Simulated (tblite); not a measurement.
Compound: C6H8BrFSi.
Atom-mapped SMILES: `[CH2:1]=[CH:2][C@@H:3]1[C:4]([Br:5])=[CH:6][CH2:7][Si@H:8]1[F:9]` (hydrogens: H10, H11 on C1; H12 on C2; H13 on C3; H14 on C6; H15, H16 on C7; H17 on Si8)

Computed with GFN2-xTB (tblite), gas phase: L-BFGS steps from a force-field or distance-geometry start until the largest atomic force falls under 0.01 eV/Å.

At the end of the run (lengths in Å): Si8–F9 1.617, C3–Si8 1.918, C4–Br5 1.909, C6–H14 1.079, C4=C6 1.324, C6–C7 1.501, C2–C3 1.496, C1–C2–C3 124.5°, C2–C3–C4 110.7°, C6–C7–Si8 104.3°, C7–Si8–F9 110.4°, C1–C2–C3–C4 -130°, C2–C3–C4–Br5 60°, C3–C4–C6–C7 -1°, H13–C3–C2–C1 -9°, H12–C2–C3–C4 50°.

Task: These geometries were met on the way; a selection of coordinates is given. Order them by energy above the end point, lowest first.
A. Si8–F9 1.618, C3–Si8 1.916, C4–Br5 1.908, C6–H14 1.077, C4=C6 1.324, C6–C7 1.498, C2–C3 1.498, C1–C2–C3 123.5°, C2–C3–C4 113.5°, C6–C7–Si8 103.7°, C7–Si8–F9 111.4°, C1–C2–C3–C4 -161°, C2–C3–C4–Br5 49°, C3–C4–C6–C7 0°, H13–C3–C2–C1 -40°, H12–C2–C3–C4 19°
B. Si8–F9 1.614, C3–Si8 1.909, C4–Br5 1.920, C6–H14 1.078, C4=C6 1.330, C6–C7 1.505, C2–C3 1.497, C1–C2–C3 120.9°, C2–C3–C4 117.3°, C6–C7–Si8 101.9°, C7–Si8–F9 114.7°, C1–C2–C3–C4 -179°, C2–C3–C4–Br5 37°, C3–C4–C6–C7 1°, H13–C3–C2–C1 -57°, H12–C2–C3–C4 3°
C. Si8–F9 1.616, C3–Si8 1.923, C4–Br5 1.903, C6–H14 1.079, C4=C6 1.325, C6–C7 1.500, C2–C3 1.498, C1–C2–C3 123.7°, C2–C3–C4 115.3°, C6–C7–Si8 103.8°, C7–Si8–F9 111.0°, C1–C2–C3–C4 -171°, C2–C3–C4–Br5 36°, C3–C4–C6–C7 3°, H13–C3–C2–C1 -51°, H12–C2–C3–C4 8°
D. Si8–F9 1.677, C3–Si8 1.862, C4–Br5 1.953, C6–H14 1.119, C4=C6 1.291, C6–C7 1.470, C2–C3 1.465, C1–C2–C3 116.9°, C2–C3–C4 114.6°, C6–C7–Si8 98.5°, C7–Si8–F9 111.3°, C1–C2–C3–C4 -179°, C2–C3–C4–Br5 35°, C3–C4–C6–C7 -1°, H13–C3–C2–C1 -58°, H12–C2–C3–C4 3°
E. Si8–F9 1.610, C3–Si8 1.910, C4–Br5 1.915, C6–H14 1.065, C4=C6 1.326, C6–C7 1.507, C2–C3 1.494, C1–C2–C3 117.3°, C2–C3–C4 115.3°, C6–C7–Si8 101.4°, C7–Si8–F9 112.7°, C1–C2–C3–C4 -179°, C2–C3–C4–Br5 36°, C3–C4–C6–C7 0°, H13–C3–C2–C1 -56°, H12–C2–C3–C4 3°

Result: A (0.061 eV), C (0.105 eV), B (0.170 eV), E (0.276 eV), D (0.548 eV).

```
step  E above end (eV)  rms distance from the end, all atoms (Å)  largest force (eV/Å)  rms shift of all bonds from the end (Å)
  44             0.061                                     0.401                 0.237                                    0.002
  31             0.105                                     0.598                 0.142                                    0.003
   9             0.170                                     0.740                 0.234                                    0.005
   2             0.276                                     0.750                 0.551                                    0.008
   0             0.548                                     0.752                 3.522                                    0.030
```

Rows stand in the order of the answer.

Timing: the GFN2-xTB geometry optimisation behind this (17 atoms in its input) took 2 s on one thread of Arm Neoverse N1, with a peak memory of 0.18 GiB. The host was shared with other jobs.
